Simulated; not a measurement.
The structure below was handed to an optimiser as a first guess. [Al(Et)2]+, ligands placed rigidly round Al1: bent 90.

```xyz
15

Al    -0.0077     0.0007    -1.5796
C      1.3938     0.0007    -0.1781
C      1.9451    -1.4236     0.0926
H      0.9867     0.4195     0.7592
H      2.2233     0.6642    -0.4819
H      2.3958    -1.8569    -0.8000
H      1.1614    -2.0968     0.4396
H      2.7104    -1.3725     0.8651
C     -1.4089     0.0007    -0.1784
C     -1.9337     1.4255     0.1381
H     -1.0009    -0.4525     0.7430
H     -2.2521    -0.6397    -0.4942
H     -2.3812     1.8927    -0.7388
H     -1.1361     2.0737     0.5007
H     -2.6958     1.3643     0.9127
```
Charge +1, spin multiplicity 1.

Method: B3LYP (VWN5)/def2-TZVP, restricted.

After 14 energy evaluations the energy has fallen by 49.6 kcal/mol and the intended bonds are there, in a shape that is linear. The end point (C2): very flat minimum (lowest mode 1i cm⁻¹; its symmetry is not resolved).

Final distances Al1–C2 1.936 Å, Al1–C9 1.936 Å; angles at Al1 180°.

Bonds are judged by distance (1.2 times the sum of covalent radii, 1.32 for bridging hydrogen, 1.5 where pieces are held stiffly; atoms across a flat four-ring of two O, N, S or halogen bridges, and doubly bridged s-block atoms, are not joined).
